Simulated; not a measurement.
Reactions of AlBCl2H3N, SMILES `N[BH][Al]([Cl])[Cl]`.

Program: an electronic-structure code. Geometries: PBE0-D4/def2-TZVP. ΔE: electronic, gas phase. CBS: MP2 limit from def2 TZ/QZ plus the TZ coupled-cluster correction, frozen cores. This one scheme is used for every species. def2 core potentials past Kr. For Ge, I, Se outer-core shells are correlated without core-valence functions, which leaves a few kJ/mol of doubt a bond. Scalar relativity is left out up to krypton. Each species was taken in one conformer, which may not be the lowest.

| reaction | MP2/CBS(def2) (kJ/mol) | CCSD(T)/CBS(def2) (kJ/mol) |
| --- | --- | --- |
| `N[BH][Al]([Cl])[Cl]` + `C[SiH2][GeH3]` → `C[SiH2]BN` + `[Cl][Al]([Cl])[GeH3]` | -10 | -10 |
| `N[BH][Al]([Cl])[Cl]` + `PS` → `NBPS` + `[Cl][AlH][Cl]` | -24 | -19 |
| `N[BH][Al]([Cl])[Cl]` + `IC1C=C1` → `NBC1C=C1` + `[Cl][Al]([Cl])[I]` | -201 | -192 |
| `N[BH][Al]([Cl])[Cl]` + `N=CO` → `NB/N=C/O` + `[Cl][AlH][Cl]` | -88 | -80 |
| `N[BH][Al]([Cl])[Cl]` + disilane → `NB[SiH2][SiH3]` + `[Cl][AlH][Cl]` | -4 | -2 |
| `N[BH][Al]([Cl])[Cl]` + `OCF` → `NBOCF` + `[Cl][AlH][Cl]` | -130 | -125 |
| `N[BH][Al]([Cl])[Cl]` + `C[Se]CN` → `C[Se][Al]([Cl])[Cl]` + `NBCN` | -153 | -146 |
| `N[BH][Al]([Cl])[Cl]` + `C#C[O][AlH][CH3]` → `[CH3][AlH][O]BN` + `C#[C][Al]([Cl])[Cl]` | -282 | -272 |
| `N[BH][Al]([Cl])[Cl]` + `[SH][GeH3]` → `NB[S][GeH3]` + `[Cl][AlH][Cl]` | -92 | -81 |
| `N[BH][Al]([Cl])[Cl]` + `CC[Se][SiH3]` → `NB[Se][SiH3]` + `C[CH2][Al]([Cl])[Cl]` | -121 | -113 |

Largest T1 diagnostic: 0.015, for `NB/N=C/O`.

Wall-clock times of runs on species here (4 to 12 atoms): PBE0-D4/def2-TZVP relaxation (27 runs), 3.3 s to 3.1 min each; PBE0-D4/def2-TZVP vibrational analysis (22 runs), 11 s to 3.7 min each. They ran on 2 to 4 threads of various AMD EPYC, Arm Neoverse and Intel Xeon processors (where recorded). Some hosts were shared, and the program was a development build.
